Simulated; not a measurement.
Geometry (Å), basis def2-TZVPD:
```xyz
1

Ba     0.00000     0.00000     0.00000
```

Output of a run of the program:

```
Functional definition: B2PLYP
integrals: 0.01 GiB planned
247 factors; integrals over basis functions are off by at most 2.7e-4 eV
mean field: 0.11 GiB planned
mean field evaluation 1: about -687.2178 eV, gradient 1.1e0 eV
mean field evaluation 2: about -687.2248 eV, gradient 1.1e0 eV
mean field evaluation 4: about -687.2853 eV, gradient 1.5e-1 eV
mean field evaluation 8: about -687.2872 eV, gradient 3.4e-2 eV
mean field evaluation 16: about -687.2873 eV, gradient 4.2e-5 eV
mean field evaluation 32: about -687.7216 eV, gradient 4.9e-3 eV
mean field evaluation 64: about -687.6368 eV, gradient 3.6e0 eV
mean field evaluation 96: about -687.7544 eV, gradient 4.4e-2 eV
mean field evaluation 128: about -687.7203 eV, gradient 4.8e-1 eV
mean field evaluation 160: about -687.7190 eV, gradient 5.3e-1 eV
mean field evaluation 192: about -687.2845 eV, gradient 2.1e-1 eV
mean field evaluation 224: about -687.7168 eV, gradient 1.1e-2 eV
mean field evaluation 256: about -687.2731 eV, gradient 2.6e-1 eV
mean field evaluation 288: about -687.7216 eV, gradient 6.6e-5 eV
mean field evaluation 320: about -687.7215 eV, gradient 1.2e-1 eV
mean field -687.72159373 eV, -25.2733024150 hartree, gradient 1.5e-6 eV, S^2 2.001684; 19 other end points of the search recorded, 0 dependent functions left out
4 core orbitals not correlated
reference -687.72168331 eV, -25.2733057070 hartree; 2, 0 occupied and 34, 36 virtual orbitals, 247 factors
second order -0.05467881 eV of doubles, -0.00000000 eV of singles
Total energy: -687.73644658 eV, -25.2738482475 hartree
```

**Question.** Write an input that produces this run.

**Answer.** The run is for the triplet (S² ≈ 2, two unpaired electrons), an excited state of the barium atom, whose ground state is the closed-shell 6s² singlet. The input is not unique; one that fits is 
Input:
```yaml
crystal:
  periodic: [false, false, false]
  atoms:
    - {symbol: Ba, position_ang: [0.00000000, 0.00000000, 0.00000000]}
basis:
  gaussian:
    orbitals: def2-TZVPD
hamiltonian:
  xc: {name: B2PLYP}
magnetization: {spin_polarized: true, initial_magnetization: 2}
correlation: {electrons: outside_noble_gas}
scf: {lower_state_search: full}
```
